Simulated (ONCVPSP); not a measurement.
**Hardness and transferability of assorted potentials**

Generated with ld1.x 7.5 (TM, RRKJ, ultrasoft, PAW), atompaw 4.2 or ONCVPSP 4.0.1. The cutoff is in Ry: for ld1.x and atompaw files where the sum of valence levels is converged to 10 mRy in a Bessel basis, for ONCV files where the hardest occupied wave has 1 mHa per electron of residual kinetic energy. The error is the largest all-electron minus pseudo excitation energy over each file’s own four to seven test configurations (ionisations up to +4, promotions, holes and added fractions of an electron), all of which were solved. The labels leave out finer settings (local radius, basis sizes, second energies), which also bear on the numbers. Spin-polarised tests are not counted. The rows are a selection from randomly drawn settings: files with unsolved tests, undetermined cutoffs or missed reference levels are left out.

A true bound ghost makes a file unfit for plane-wave use even where its test errors are small: the radial tests pick states by their node count and pass the ghost by.

| element | potential | cutoff (Ry) | largest error (meV) | bound ghosts |
| --- | --- | --- | --- | --- |
| Fe | ONCV, Wu-Cohen, scalar-relativistic, rc 1.50/0.90/1.00 (spd), local smoothed, core correction yes, reference 3s2 3p6 3d6 4s2, qcut 7.4/7.8/14.6, projectors 3/2/2 | 169 | +8.8 | none |
| Tc | ONCV, PBE, scalar-relativistic, rc 2.60/1.90/2.10 (spd), local smoothed, core correction yes, reference 4p6 4d5 5s1 5p1, qcut 2.1/9.3/8, projectors 1/2/2 | 40 | -32 | s |
| Pd | ONCV, PBE, scalar-relativistic, rc 1.40/1.25/1.20 (spd), local smoothed, core correction yes, reference 4s2 4p6 4d9.5, qcut 8.7/12.5/7.5, projectors 2/2/1 | 95 | -8.7 | none |
| Tb | ONCV, LDA (Perdew-Wang 92), scalar-relativistic, rc 2.58/2.58/3.26 (spd), local smoothed, core correction yes, reference 5s2 5p6 5d1 6s1.75 6p0.25, qcut 6.2/4.8/6.3, projectors 2/2/1 | 19 | -26 | none |
| Ra | ONCV, LDA (Perdew-Wang 92), scalar-relativistic, rc 2.75/2.00/2.65 (spd), local smoothed, core correction yes, reference 6s2 6p6 7s2, qcut 4.9/3.8/3.1, projectors 2/2/2 | 46 | -5.7 | s |

**Question.** Fill in the row for Ce: ONCV, PBE, fully relativistic, rc 2.95/2.05/3.55/0.85 (spdf), local smoothed, core correction yes, reference 4f1 5s2 5p6 5d1 6s1, qcut 3.1/3.2/3.6/15, projectors 2/2/2/1.

**Answer.** cutoff 470 Ry, largest error -378 meV, bound ghosts: s, p3/2, d5/2, p1/2, d3/2.

Cost: 6 timed runs behind this took 2.3 to 9.4 s of wall time each (median 5.3 s), on one thread (processor not recorded).
